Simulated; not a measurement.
Problem. Coulomb parameter of the 5f shell of the neptunium ion Np3+ in the model configuration [Rn] 5f3 6d1, as a second difference U = [E(n + 0.5) + E(n - 0.5) - 2 E(n)] / (0.5)^2 with all orbitals relaxed. "Bare": the charge of the atom changes with n. "Screened": the 6d shell takes up the change at fixed total charge, which measures U(5f,5f) + U(6d,6d) - 2 U(5f,6d). Calculated with a radial shooting solver on a logarithmic mesh with Libxc functionals: Dirac Kohn-Sham, PBEsol, spin-unpolarised, spherical densities, point nucleus; open shells are shared between the two j in proportion to 2j + 1. Estimate both.

Solution. U(bare) = 14.032 eV, U(screened by 6d) = 2.329 eV.

Run times: 5 timed runs behind this took 0.31 s of wall time each, on one thread (processor not recorded).
